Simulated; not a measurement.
Bk78+, 19 electrons, occupied as [Ar] 3d1 (the NIST ground configuration). Method: scalar-relativistic Kohn-Sham, LB94 model potential, spin-polarised, spherical densities, finite nucleus; open shells are filled with parallel spins first (spin-orbit coupling, left out, can overturn this in heavy ions); Fermi nuclear charge, rms radius 5.82 fm (estimated from 0.836 A^(1/3) + 0.57 fm); computed with a radial shooting solver on a logarithmic mesh with Libxc functionals.

Normalised radial functions P(r) = r R(r), r in bohr:

```
   r/bohr * 2p up, o 3d down (the largest magnitude, 4.32, reaches the edge; | marks zero, & curves that meet)
 0.001676 o*
 0.002081 o *
 0.002562 o  *
 0.003179 o   *
 0.003946 o    *
 0.004897 o      *
 0.006029 o         *
 0.007483 o            *
 0.009287 |o                *
  0.01153 |o                     *
  0.01419 | o                          *
  0.01761 |  o                                 *
  0.02186 |    o                                      *
  0.02713 |       o                                         *
   0.0334 |           o                                         *
  0.04146 |                o                                     *
  0.05145 |                      o                           *
  0.06335 |                             o            *
  0.07862 |                              *    o
  0.09758 |                  *                  o
   0.1211 |         *                          o
   0.1491 |   *                         o
   0.1851 |*                  o
   0.2297 *          o
    0.285 *   o
   0.3509 *o
   0.4356 &
```

2p up: eigenvalue -27409 eV, 0 radial nodes, <r> = 0.0495 bohr, 90 % of the charge inside 0.0809 bohr. 3d down (empty): eigenvalue -10296.8 eV, 0 radial nodes, <r> = 0.119 bohr, 90 % of the charge inside 0.182 bohr.

Cost: the run behind this took 0.18 s (wall time) on one thread (processor not recorded).
